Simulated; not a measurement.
Basis sets compared for GaMe3 (C3H9Ga). The state is a singlet with charge 0. Geometry r2SCAN-D4/def2-SVP. The program on 4 threads of Arm Neoverse V2 on a shared host; times are rough, and most runs start from earlier orbitals.

Cartesian coordinates in Å:
```
Ga -0.0050 0.0031 -0.0067
C 1.6576 0.3657 -1.0034
H 2.0003 -0.4851 -1.6119
H 2.4662 0.6330 -0.3009
H 1.5254 1.2372 -1.6672
C -0.8312 1.4224 1.0852
H -0.8460 1.1191 2.1466
H -1.8847 1.5699 0.7922
H -0.3120 2.3902 1.0133
C -0.8319 -1.7853 -0.0896
H -1.7715 -1.8614 0.4784
H -0.1312 -2.5434 0.3013
H -1.0358 -2.0654 -1.1374
```

The 6-31G sets use Cartesian d functions. B3LYP takes the VWN-RPA correlation.

Binding counts from free atoms (Ga doublet, C triplet, H doublet) in the same basis, without a counterpoise term.

| level | functions | energy (Eh) | HOMO (eV) | LUMO (eV) | binding per atom (eV) | wall time |
| --- | --- | --- | --- | --- | --- | --- |
| HF/6-31G | 74 | -2041.7303 | -10.27 | 2.23 | 2.76 | 0.4 s |
| PBE-D4/def2-SVP | 119 | -2043.7900 | -6.12 | -1.23 | 3.73 | 0.9 s |
| B3LYP-D4/6-31G | 74 | -2044.3085 | -6.98 | -0.57 | 3.69 | 0.95 s |
| PBE0-D4/def2-SVP | 119 | -2043.8618 | -7.40 | -0.43 | 3.71 | 1.1 s |

Q: Estimate the rows for HF/def2-TZVP, PBE-D4/def2-TZVP, B3LYP-D4/def2-TZVP, PBE0-D4/def2-TZVP.

A: 
```
             level  functions  energy (Eh)  HOMO (eV)  LUMO (eV)  binding per atom (eV)  wall time
      HF/def2-TZVP        195   -2042.1354     -10.34       2.34                   2.80      1.2 s
  PBE-D4/def2-TZVP        195   -2044.1743      -6.22      -1.32                   3.71      1.6 s
B3LYP-D4/def2-TZVP        195   -2044.7139      -7.22      -0.79                   3.67      2.2 s
 PBE0-D4/def2-TZVP        195   -2044.2394      -7.44      -0.49                   3.69      2.4 s
```
